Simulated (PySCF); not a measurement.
Heavy-atom effects in SMILES [CH3][Mo]([CH3])(=[NH])=[NH], C2H8MoN2

Geometry:
| atom | x (Å) | y (Å) | z (Å) |
| --- | --- | --- | --- |
| Mo1 | 0.280 | -0.012 | 0.225 |
| N2 | 0.167 | -0.063 | 1.944 |
| H3 | 0.570 | -0.088 | 2.879 |
| N4 | 1.912 | 0.002 | -0.322 |
| H5 | 2.920 | -0.003 | -0.178 |
| C6 | -0.599 | 1.798 | -0.412 |
| H7 | -0.561 | 1.834 | -1.515 |
| H8 | -0.092 | 2.692 | -0.020 |
| H9 | -1.650 | 1.818 | -0.075 |
| C10 | -0.603 | -1.777 | -0.519 |
| H11 | -1.655 | -1.812 | -0.187 |
| H12 | -0.100 | -2.694 | -0.176 |
| H13 | -0.558 | -1.748 | -1.621 |

Calculated values (PySCF 2.14 with density-fitted X2C routines): GIAO shieldings, PBE0/pcSseg-1 (x2c-TZVPall-2c with s functions decontracted on Mo), gas phase, finite nuclei, PBE0-D3(BJ)/def2-SVP geometry.

Equivalent atoms are averaged.

Isotropic shieldings, SFX2C-1e:
```csv
atoms,σ (ppm)
Mo1,-1487
N2/N4,-163.9
C6/C10,157.0
H3/H5,21.73
H7/H8/H9/H11/H12/H13,30.06
```

Question: What does spin–orbit coupling add to each value?

Answer: 
```tsv
atoms	place against the nearest atom past Zn	spin change	σ, full (ppm)
Mo1	itself	+437	-1050
N2/N4	bonded	-6.0	-169.9
C6/C10	bonded	-6.2	150.8
H3/H5	2 bonds away	-0.75	20.98
H7/H8/H9/H11/H12/H13	2 bonds away	-0.02	30.04
```

Spin change: spin–orbit X2C less spin-free X2C; at a heavy nucleus it also holds the spin-dependent field terms, which shield all compounds of the element alike (a few ppm at F already). Among H and C the largest spin change is at C6/C10 (bonded): deshielded by 6.2 ppm, so its chemical shift rises against a spin-free estimate.

Question: How much does spin–orbit coupling lower the total energy, and what happens to the HOMO–LUMO gap?

Answer: With screened-nuclear spin–orbit coupling the energy falls by 7.2 eV, nearly all of it in the cores of the heavy atoms; the gap stays at 5.46 eV.

Of two timed runs behind this (inputs of 13 atoms), the shorter needed 42 s of wall time and the longer 2.1 min, on one thread of Intel Xeon at 2.6 GHz. The hosts were shared, so the times are rough.
